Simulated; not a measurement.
Reactions of BClH$_{4}$OSi, SMILES `OB([SiH3])Cl`.

Program: an electronic-structure code. Geometries: PBE0-D4/def2-TZVP. ΔE: electronic, gas phase. CCSD(T)/CBS is the MP2 limit (def2-TZVPP, def2-QZVPP) plus CCSD(T) − MP2 in def2-TZVPP, frozen cores. This one scheme is used for every species. DFT in def2-TZVPP. For Ge, Se outer-core shells are correlated without core-valence functions, which leaves a few kJ/mol of doubt a bond. Scalar relativity is left out up to krypton. One conformer a species, not always the lowest.

| reaction | PBE0-D4 (kJ/mol) | MP2/CBS(def2) (kJ/mol) | CCSD/CBS(def2) (kJ/mol) | CCSD(T)/CBS(def2) (kJ/mol) |
| --- | --- | --- | --- | --- |
| `OB([SiH3])Cl` + `O=C/C=C\O` → `O[B-]1(Cl)OC=CC=[O+]1` + SiH₄ | -132 | -141 | -139 | -137 |
| `OB([SiH3])Cl` + CH₄ → `CB([SiH3])Cl` + H₂O | 136 | 135 | 135 | 135 |
| `OB([SiH3])Cl` + `NC(N)O` → `NC(O)N[SiH3]` + `OBCl` | -57 | -72 | -67 | -65 |
| `OB([SiH3])Cl` + H₂O → `OB(O)[SiH3]` + HCl | -21 | -16 | -23 | -21 |
| `OB([SiH3])Cl` + `[OH][Ge][F]` → `[F][Ge][O][SiH3]` + `OBCl` | -101 | -123 | -119 | -116 |
| `OB([SiH3])Cl` + `N[SiH2][SiH2]F` → `N[SiH2]B(O)Cl` + `F[SiH2][SiH3]` | 0 | 0 | -1 | -1 |
| `OB([SiH3])Cl` + `OB(O)O[SiH3]` → `OB(O[SiH3])O[SiH3]` + `OBCl` | -83 | -102 | -99 | -96 |
| `OB([SiH3])Cl` + `[SiH3]C[SeH]` → `[SiH3]C[Se][SiH3]` + `OBCl` | -75 | -89 | -79 | -79 |
| `OB([SiH3])Cl` + `OBS` → `OBS[SiH3]` + `OBCl` | -67 | -79 | -70 | -70 |
| `OB([SiH3])Cl` + `CO[SiH2]S` → `CO[SiH2]S[SiH3]` + `OBCl` | -86 | -100 | -88 | -89 |

Largest T1 diagnostic: 0.018, for `O=C/C=C\O`.

Wall times of runs on species here (2 to 13 atoms): PBE0-D4/def2-TZVPP single point (25 runs), 0.2 to 6.5 s each on 2 to 8 threads, plus one NVIDIA H100 GPU for one of the runs; PBE0-D4/def2-TZVP vibrational analysis (22 runs), 0.8 s to 7.9 min each on 2 to 8 threads, plus one NVIDIA H100 GPU for one of the runs. They ran on various AMD EPYC and Arm Neoverse processors (where recorded). Some hosts and some GPUs were shared, and the program was a development build.
